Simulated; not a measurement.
Reactions of `CCBBO`.

Computed with an electronic-structure code on PBE0-D4/def2-TZVP structures; ΔE is electronic, products minus reactants. CCSD(T)/CBS is the MP2 limit (def2-TZVPP, def2-QZVPP) plus CCSD(T) − MP2 in def2-TZVPP, frozen cores. This one scheme is used for every species. Functionals use def2-TZVPP. No spin–orbit coupling; open shells (•) take unrestricted orbitals. One conformer a species, not always the lowest.

```
                                         reaction  CCSD(T)/CBS(def2) (kJ/mol)
                    `CCBBO` + H₂ → `BBO` + ethane                         -24
            `CCBBO` + SiH₄ → `OBB[SiH3]` + ethane                           4
              `CCBBO` + SiH₄ → `CCBB[SiH3]` + H₂O                         125
`CCBBO` + `C[NH][AlH2]` → `CBBO` + `CC[NH][AlH2]`                           ?
                              `CCBBO` → `BCB(C)O`                        -106
                    `CCBBO` + H₂O → `CCBO` + `BO`                        -168
             `CCBBO` → `[CH2]` (triplet) + `CBBO`                           ?
                                `CCBBO` → `BBCOC`                         257
                                `CCBBO` → `CBBOC`                          41
                   `CCBBO` → `[BH]CC`• + `[BH]O`•                           ?
```

Q: Fill in the missing values. (An estimate is asked.)

A: The calculation gave: `CCBBO` + `C[NH][AlH2]` → `CBBO` + `CC[NH][AlH2]`: -17.1 kJ/mol; `CCBBO` → `[CH2]` (triplet) + `CBBO`: +427.4 kJ/mol; `CCBBO` → `[BH]CC`• + `[BH]O`•: +415.8 kJ/mol.

Largest T1 diagnostic: 0.016, for `[BH]O`•.

Wall-clock times of runs on species here (2 to 15 atoms): PBE0-D4/def2-TZVPP single point (19 runs), 0.05 to 5.5 s each; PBE0-D4/def2-TZVP relaxation (19 runs), 0.15 s to 1.9 min each; MP2/def2-QZVPP single point (12 runs), 6.5 to 47 s each; CCSD(T)/def2-TZVPP single point (19 runs), 0.1 s to 12 min each. They ran on 2 to 4 threads of various AMD EPYC and Arm Neoverse processors (where recorded). Some hosts were shared, and the program was a development build.
